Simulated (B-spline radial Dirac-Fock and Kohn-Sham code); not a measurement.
## Form factor and incoherent scattering function of Ds⁶⁴⁺

System: Ds⁶⁴⁺, configuration [Kr] 4d10 (predicted ground configuration).

The run's input, task.json:

```json
{"items": [{
  "Z": 110,
  "q": 64,
  "cfg": [[1, 0, 2], [2, 0, 2], [2, 1, 6], [3, 0, 2], [3, 1, 6], [3, 2, 10], [4, 0, 2], [4, 1, 6], [4, 2, 10]],
  "A": 282,
  "rrms": 6.0522,
  "do": ["scatter"],
  "s": [0.0, 0.05, 0.1, 0.15, 0.2, 0.25, 0.3, 0.35, 0.4, 0.45, 0.5, 0.6, 0.7, 0.8, 0.9, 1.0, 1.1, 1.2, 1.4, 1.6, 1.8, 2.0, 2.5, 3.0, 3.5, 4.0, 5.0, 6.0],
  "pz": [0, 0.1, 0.2, 0.3, 0.4, 0.5, 0.6, 0.8, 1.0, 1.2, 1.4, 1.6, 1.8, 2.0, 2.5, 3.0, 4.0, 5.0, 7.0, 10.0, 15.0, 20.0, 30.0, 40.0, 60.0, 100.0],
  "hv_scatter": [1000, 5000, 30000, 50000, 100000, 200000, 500000, 1000000]
}]}
```

Launch: `python xray_run.py task.json out`

Level of theory: configuration-average Dirac-Fock orbitals; a radial atomic solver. f₀ is the Fourier transform of the spherical electron density, S the Waller-Hartree incoherent function, and s = sin θ/λ.

```
s (Å⁻¹)      f₀       S
      0  46.000   0.000
   0.05  45.973   0.023
    0.1  45.890   0.092
   0.15  45.754   0.205
    0.2  45.564   0.363
   0.25  45.321   0.563
    0.3  45.027   0.803
   0.35  44.684   1.082
    0.4  44.292   1.398
   0.45  43.856   1.746
    0.5  43.375   2.125
    0.6  42.295   2.962
    0.7  41.074   3.885
    0.8  39.735   4.868
    0.9  38.305   5.890
      1  36.807   6.930
    1.1  35.268   7.972
    1.2  33.712   9.005
    1.4  30.632  11.009
    1.6  27.717  12.911
    1.8  25.071  14.711
      2  22.753  16.423
    2.5  18.415  20.368
      3  15.696  23.774
    3.5  13.818  26.545
      4  12.239  28.741
      5   9.380  32.026
      6   7.185  34.514
```

f₀ starts at the number of electrons, 46, and has fallen to half at s ≈ 1.98 Å⁻¹. The sum of ⟨r²⟩ over the electrons is 1.491 bohr².

Values without a named source are computed, but for edge energies of neutral atoms, which are taken from tables.
